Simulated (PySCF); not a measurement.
# Pa²⁺ (protactinium, charge +2): LDA calculation

Configuration: [Rn] 5f1 6d2, one real determinant (an excited configuration). Computed with PySCF 2.14 in cc-pVDZ-X2C, with scalar relativity by spin-free X2C-1e.

```
Total energy                                                  : -27194.31 hartree
One-electron energy                                           : -36885.39 hartree
Hartree (Coulomb) energy                                      : 10151.18 hartree
Exchange-correlation energy                                   : -460.09 hartree
⟨S²⟩                                                          : 3.7505
⟨L²⟩                                                          : 23.513
Sum of ⟨r⟩                                                    : 50.32 bohr
Sum of ⟨r²⟩                                                   : 66.14 bohr²
Traceless quadrupole moment −½Σ⟨3z² − r²⟩ along its main axis : 1.95 e·bohr²
Langevin diamagnetic susceptibility                           : -52.4 ×10⁻⁶ cm³/mol
```

| shell | electrons | mean orbital energy (eV) | spread (eV) | rms radius, mean of both spins (bohr) |
| --- | --- | --- | --- | --- |
| 1s α | 1 | -112267.8 | 0 | 0.0156 |
| 1s β | 1 | -112267.8 | 0 | 0.0156 |
| 2s α | 1 | -20913.8 | 0 | 0.0629 |
| 2s β | 1 | -20913.7 | 0 | 0.0629 |
| 2p α | 3 | -17604.0 | 0.069 | 0.0592 |
| 2p β | 3 | -17603.9 | 0.071 | 0.0592 |
| 3s α | 1 | -5275.2 | 0 | 0.161 |
| 3s β | 1 | -5275.1 | 0 | 0.161 |
| 3p α | 3 | -4348.1 | 0.292 | 0.165 |
| 3p β | 3 | -4348.0 | 0.362 | 0.165 |
| 3d α | 5 | -3465.3 | 0.274 | 0.152 |
| 3d β | 5 | -3465.2 | 0.376 | 0.152 |
| 4s α | 1 | -1346.6 | 0 | 0.347 |
| 4s β | 1 | -1346.5 | 0 | 0.347 |
| 4p α | 3 | -1041.1 | 0.519 | 0.372 |
| 4p β | 3 | -1041.0 | 0.575 | 0.372 |
| 4d α | 5 | -710.57 | 0.584 | 0.391 |
| 4d β | 5 | -710.47 | 0.693 | 0.391 |
| 4f α | 7 | -366.55 | 0.556 | 0.392 |
| 4f β | 7 | -366.43 | 0.719 | 0.392 |
| 5s α | 1 | -310.99 | 0 | 0.723 |
| 5s β | 1 | -310.60 | 0 | 0.723 |
| 5p α | 3 | -216.10 | 0.831 | 0.811 |
| 5p β | 3 | -215.63 | 1.124 | 0.811 |
| 5d α | 5 | -110.68 | 0.893 | 0.964 |
| 5d β | 5 | -110.11 | 1.502 | 0.964 |
| 6s α | 1 | -61.983 | 0 | 1.58 |
| 6s β | 1 | -61.054 | 0 | 1.58 |
| 6p α | 3 | -38.445 | 0.330 | 1.91 |
| 6p β | 3 | -37.363 | 0.524 | 1.91 |
| 5f α | 1 | -18.851 | 0 | 1.62 |
| 6d α | 2 | -16.083 | 0.160 | 2.92 |

⟨L²⟩ = 23.51 against 42 for a pure I term, so this real determinant mixes terms. Spin-orbit coupling, absent here, splits the open shell strongly.

Densities and radii are taken from the X2C orbitals without a picture-change correction, which distorts them close to the nucleus.
